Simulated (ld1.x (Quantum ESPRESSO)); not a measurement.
**An odd input for ld1.x (Quantum ESPRESSO) 7.5 (radium)**

Command:

```bash
ld1.x < Ra.in > Ra.out
```

Input:

```
&input
   title='Ra', zed=88., rel=1, dft='WC', iswitch=3,
   config='[Rn] 6d0 7s2 7p0',
   nld=3, rlderiv=4.55, eminld=-5.0, emaxld=5.0, deld=0.02
 /
 &inputp
   pseudotype=2, tm=.true., lloc=1,
   nlcc=.false.,
   file_pseudopw='Ra.UPF', file_wfcaegen='ae.wfc', file_wfcncgen='nc.wfc', file_beta='beta', file_chi='chi'
 /
3
6S  1  0   2.00   0.00  2.95  2.95  0.0
6D  3  2   0.00   0.00  4.20  4.20  0.0
6P  2  1   6.00   0.30  2.55  2.55  0.0
 &test
   configts(1)='6s2 6p6 6d0 7s2 7p0'
 /
```

Output:

```
Program LD1 v.7.5

 %%%%%%%%%%%%%%%%%%%%%%%%%%%%%%%%%%%%%%%%%%%%%%%%%%%%%%%%%%%%%%%%%%%%%%%%%%%%%%
     Error in routine ld1_readin (1):
     unbound states must be empty
 %%%%%%%%%%%%%%%%%%%%%%%%%%%%%%%%%%%%%%%%%%%%%%%%%%%%%%%%%%%%%%%%%%%%%%%%%%%%%%

     stopping ...
```

**Question.** This input was made by a single change from one that runs to its end. What was changed?

**Answer.** The change: an energy typed for the occupied state 6P. The program refuses the input: "ld1_readin: unbound states must be empty".
